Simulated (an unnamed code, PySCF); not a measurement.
Reaction 2 R1 → P1 + P2, each structure at its B3LYP-D3(BJ)/def2-TZVP stationary point, reached from a drawn start (curvature not checked).
P1, I3Ti (SMILES [I][Ti]([I])[I]) (charge 0, multiplicity 2):
```xyz
4

Ti     0.0001     0.0000    -0.0010
I      2.5648    -0.0098    -0.0088
I     -1.2738     2.2259    -0.0016
I     -1.2909    -2.2161     0.0113
```
R1, I2Ti (SMILES [I][Ti][I]) (charge 0, multiplicity 3, Z-matrix in Å and degrees):
```
Ti
I 1 2.6140
I 1 2.6140 2 179.84
```
P2, ITi (SMILES [Ti][I]) (charge 0, multiplicity 4):
```csv
atom,x (Å),y (Å),z (Å)
Ti,-0.0095,-0.0191,-1.3208
I,0.0095,0.0191,1.3208
```

```csv
level,reaction energy (eV),cost
HF/def2-TZVPP,1.750,-
HF/def2-QZVPP,1.745,-
PBE/def2-TZVPP,0.313,×1
PBE-D3(BJ)/def2-TZVPP,0.248,×1
PBE-D4/def2-TZVPP,0.226,×1
BLYP/def2-TZVPP,0.411,×1
BLYP-D3(BJ)/def2-TZVPP,0.242,×1
BLYP-D4/def2-TZVPP,0.237,×1
revPBE-D3(BJ)/def2-TZVPP,0.230,×1
r2SCAN/def2-TZVPP,0.433,×2
r2SCAN-D3(BJ)/def2-TZVPP,0.414,×2
r2SCAN-D4/def2-TZVPP,0.417,×2
B97M-V/def2-TZVPP,0.571,×5
B3LYP/def2-TZVPP,0.720,×1
B3LYP-D3(BJ)/def2-TZVPP,0.576,×1
B3LYP-D4/def2-TZVPP,0.572,×1
PBE0/def2-TZVPP,0.727,×1
PBE0-D3(BJ)/def2-TZVPP,0.657,×1
PBE0-D4/def2-TZVPP,0.649,×1
BHLYP/def2-TZVPP,1.287,×1
BHLYP-D4/def2-TZVPP,1.126,×1
M06-2X/def2-TZVPP,0.859,-
CAM-B3LYP/def2-TZVPP,0.978,×1
CAM-B3LYP-D3(BJ)/def2-TZVPP,0.888,×1
CAM-B3LYP-D4/def2-TZVPP,0.890,×1
wB97X-V/def2-TZVPP,1.005,×3
wB97M-V/def2-TZVPP,0.920,×5
B2PLYP/def2-TZVPP,0.756,×2
B2PLYP-D3(BJ)/def2-TZVPP,0.671,×2
B2PLYP-D4/def2-TZVPP,0.693,×2
MP2/def2-SVP,1.043,-
MP2/def2-TZVPP,0.920,-
MP2/def2-QZVPP,0.920,×3
SCS-MP2/def2-SVP,1.178,-
SCS-MP2/def2-TZVPP,1.040,-
SCS-MP2/def2-QZVPP,1.041,-
CCSD/def2-SVP,1.364,-
CCSD/def2-TZVPP,1.247,-
CCSD(T)/def2-SVP,1.043,×0.5
CCSD(T)/def2-TZVPP,0.965,×4
```

P less R. No zero-point or thermal terms; open shells are unrestricted; no spin–orbit coupling. The spin states of the d-block species are the ones drawn and need not be the lowest.

Frozen-core correlation throughout. In cc and def2 sets filled d and f shells under p-block atoms count as core.

Codes used: unnamed code (Gaussian orbitals); PySCF for M06-2X and the D3/D4 terms. No computed number here is a measurement. Elements past Kr take the def2 small-core potentials, without spin–orbit coupling.

Costs are rough ratios of core time to PBE/def2-TZVPP (about 3 min over the structures, on one shared machine); a dash marks a level with no comparable run of its own.

The unnamed code is a quantum-chemistry and plane-wave program.
